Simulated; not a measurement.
Reactions of BrH4InN2 (`[NH2][In]([NH2])[Br]`).

Gas-phase electronic energies from the program, PBE0-D4/def2-TZVP geometries. CCSD(T)/CBS adds triple-zeta CCSD(T) − MP2 to the extrapolated MP2 energy (def2 sets, frozen cores). This one scheme is used for every species. Double bonds are as drawn, so ΔE can hold a change between cis and trans. Functionals use def2-TZVPP. Elements past krypton have def2 core potentials. For Br, In outer-core shells are correlated without core-valence functions, which leaves a few kJ/mol of doubt a bond. Scalar relativity is left out up to krypton. Each species was taken in one conformer, which may not be the lowest.

| reaction | PBE0-D4 (kJ/mol) | B2PLYP (kJ/mol) |
| --- | --- | --- |
| `[NH2][In]([NH2])[Br]` + `[SiH]O[SiH3]` → `[NH2][InH][NH2]` + `[SiH3]O[Si]Br` | -31 | -25 |
| `[NH2][In]([NH2])[Br]` + `[SiH3][InH2]` → `[NH2][InH][Br]` + `N[SiH2][InH2]` | -35 | -31 |
| `[NH2][In]([NH2])[Br]` + `[OH][Al]([SH])[SH]` → `[NH2][In]([SH])[Br]` + `[NH2][Al]([OH])[SH]` | -60 | -62 |
| `[NH2][In]([NH2])[Br]` + `C/C(F)=C/N` → `[CH3][In]([NH2])[Br]` + `N/C=C(\N)F` | 26 | 34 |
| `[NH2][In]([NH2])[Br]` + `O[SiH2]C=S` → `[NH2][InH][Br]` + `NC(=S)[SiH2]O` | -47 | -32 |
| `[NH2][In]([NH2])[Br]` + `C[O][Al]([F])[SH]` → `C[O][In]([NH2])[NH2]` + `[F][Al]([SH])[Br]` | 97 | 100 |
| `[NH2][In]([NH2])[Br]` + `C=NB(O)F` → `[NH2][In]([NH2])[OH]` + `C=NB(F)Br` | 167 | 165 |

**Question.** Give the CCSD(T)/CBS values in the same order. (Best estimate.)

**Answer.** Computed: -23, -28, -57, 38, -16, 92, 162 kJ/mol.

Largest T1 diagnostic: 0.017, for `NC(=S)[SiH2]O`.

Wall times of runs on species here (5 to 12 atoms): PBE0-D4/def2-TZVPP single point (21 runs), 1.1 to 30 s each; PBE0-D4/def2-TZVP vibrational analysis (16 runs), 37 s to 7.2 min each. They ran on 2 to 4 threads of various AMD EPYC, Arm Neoverse and Intel Xeon processors (where recorded). Some hosts were shared, and the program was a development build.
